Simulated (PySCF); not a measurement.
C3H5BF2, SMILES C=C(F)B(C)F. Atoms are numbered in the order given.

```xyz
11

C      1.9131     0.4473     0.1129
C      0.6940     0.2195    -0.3846
F      0.4789     0.3644    -1.7042
B     -0.5550    -0.2179     0.4577
C     -1.9687    -0.4381    -0.1574
F     -0.3559    -0.3650     1.7675
H      2.7484     0.7492    -0.5245
H      2.0790     0.3286     1.1847
H     -2.6010    -1.0996     0.4516
H     -2.4700     0.5469    -0.2021
H     -1.9182    -0.8023    -1.1935
```
Charge 0, spin multiplicity 1.

The structure is a stationary point at PBE0-D3(BJ)/def2-SVP. This is a generated structure with no PubChem entry under its InChIKey; it may be hypothetical. One conformer was computed; it need not be the lowest.

Level of theory: PBE/def2-TZVP (PySCF).

ESP charges are fitted to the potential on shells at 1.4 to 2.0 van der Waals radii. Atomic charges (e):

```
atom  ESP fit  Löwdin  meta-Löwdin
----  -------  ------  -----------
C1      -0.55   -0.14        -0.26
C2       0.16   -0.27         0.17
F3      -0.17    0.22        -0.25
B4       0.56   -0.67         0.38
C5      -0.73   -0.26        -0.49
F6      -0.27    0.36        -0.26
H7       0.24    0.13         0.14
H8       0.21    0.15         0.15
H9       0.19    0.15         0.14
H10      0.18    0.17         0.15
H11      0.17    0.16         0.14
```

Question: Give the Mayer and Wiberg (Löwdin basis) orders of the bonds. (The exact figures need the calculation; the answer reports its results.)

Answer: 
```
bond    Mayer  Wiberg
------  -----  ------
C1–C2    1.81    2.02
C2–F3    1.04    1.70
C2–B4    1.02    1.12
B4–C5    1.07    1.35
B4–F6    1.24    2.06
C1–H7    0.94    0.88
C1–H8    0.93    0.86
C5–H9    0.95    0.86
C5–H10   0.92    0.83
C5–H11   0.94    0.85
```
